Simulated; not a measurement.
Input file:

```yaml
crystal:
  periodic: [false, false, false]
  atoms:
    - { symbol: C, position_ang: [-1.0441, -0.8924, 0.4325] }
    - { symbol: C, position_ang: [-0.0097, -0.0617, -0.308] }
    - { symbol: Al, position_ang: [-0.49067, 1.67109, -1.10081] }
    - { symbol: C, position_ang: [1.01462, -0.65397, -0.93383] }
    - { symbol: "N", position_ang: [1.2128, -0.06775, 0.31081] }
    - { symbol: H, position_ang: [-1.5231, -0.2049, 1.2286] }
    - { symbol: H, position_ang: [-0.6177, -1.7529, 0.881] }
    - { symbol: H, position_ang: [-1.8771, -1.1485, -0.265] }
    - { symbol: H, position_ang: [-2.03431, 2.2544, -1.00342] }
    - { symbol: H, position_ang: [0.59887, 2.60657, -1.81249] }
    - { symbol: H, position_ang: [1.34848, -1.33131, -1.74656] }
basis:
  gaussian: { orbitals: def2-SVP }
hamiltonian:
  xc: pbe0
  dispersion: d4
relax:
  f_tol: 0.015
  max_steps: 40
```

Launched with:

```bash
$ dft run input.yaml --threads 2 --pin off --max-ram 3072MiB --backend cpu --events-out ev --progress --plain --runs-dir out
```

Hardware: 2 threads of Arm Neoverse V2 (shared host).

Q: Roughly how long does this run take, and how much memory?

A: 42 s, with a peak of 0.23 GiB, for 17 ionic steps.
